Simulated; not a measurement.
The numbers below are computed, except where a source is named.
Species: Fr. Configuration: [Xe] 4f14 5d10 6s1.5 6p6 7s1.5 (fractional occupations, a model configuration).

Code: a radial shooting solver on a logarithmic mesh with Libxc functionals. Model: Dirac Kohn-Sham, PBEsol, spin-unpolarised, spherical densities, finite nucleus; Fermi nuclear charge, rms radius 5.6951 fm.

Energy parts (eV):
| part | energy |
|---|---|
| total | -661554.51 |
| kinetic | 787467.11 |
| electron-nucleus | -1688068.00 |
| Hartree | 250650.13 |
| exchange-correlation | -11603.75 |

Orbitals (lengths in bohr, moments of r in powers of bohr; r(90%) holds 90 % of the orbital's charge):
| orbital | occ. | eigenvalue (eV) | <r> | r(90%) |
|---|---|---|---|---|
| 1s1/2 | 2 | -101070.4 | 0.01481 | 0.0273 |
| 2s1/2 | 2 | -18475.56 | 0.06150 | 0.0969 |
| 2p1/2 | 2 | -17796.08 | 0.05012 | 0.0843 |
| 2p3/2 | 4 | -14888.86 | 0.05967 | 0.0970 |
| 3s1/2 | 2 | -4558.576 | 0.1599 | 0.236 |
| 3p1/2 | 2 | -4247.282 | 0.1506 | 0.228 |
| 3p3/2 | 4 | -3587.696 | 0.1679 | 0.251 |
| 3d3/2 | 4 | -3079.498 | 0.1453 | 0.226 |
| 3d5/2 | 6 | -2941.982 | 0.1505 | 0.233 |
| 4s1/2 | 2 | -1104.343 | 0.3502 | 0.502 |
| 4p1/2 | 2 | -966.1243 | 0.3496 | 0.507 |
| 4p3/2 | 4 | -799.1679 | 0.3851 | 0.557 |
| 4d3/2 | 4 | -574.7873 | 0.3851 | 0.572 |
| 4d5/2 | 6 | -543.7144 | 0.3961 | 0.588 |
| 4f5/2 | 6 | -250.2840 | 0.3945 | 0.618 |
| 4f7/2 | 8 | -242.6632 | 0.4002 | 0.626 |
| 5s1/2 | 2 | -223.4148 | 0.7506 | 1.06 |
| 5p1/2 | 2 | -172.5335 | 0.7889 | 1.13 |
| 5p3/2 | 4 | -136.6524 | 0.8716 | 1.25 |
| 5d3/2 | 4 | -63.0356 | 1.015 | 1.49 |
| 5d5/2 | 6 | -58.0459 | 1.048 | 1.54 |
| 6s1/2 | 1.5 | -30.5260 | 1.750 | 2.51 |
| 6p1/2 | 2 | -17.5962 | 2.018 | 2.94 |
| 6p3/2 | 4 | -12.7741 | 2.296 | 3.36 |
| 7s1/2 | 1.5 | -2.7393 | 5.099 | 7.48 |

The highest occupied level is 7s1/2 at -2.739 eV. The electron density at the nucleus is 4.081e+06 e/bohr^3. Summed over all electrons, <r^2> = 106.9 bohr^2, which gives a Langevin (diamagnetic) susceptibility term of -84.6 x 10^-6 cm^3/mol. The density falls to 0.001 e/bohr^3 at r = 5.31 bohr.

Time and hardware: the calculation behind this took 0.19 s of wall time on one thread (processor not recorded).
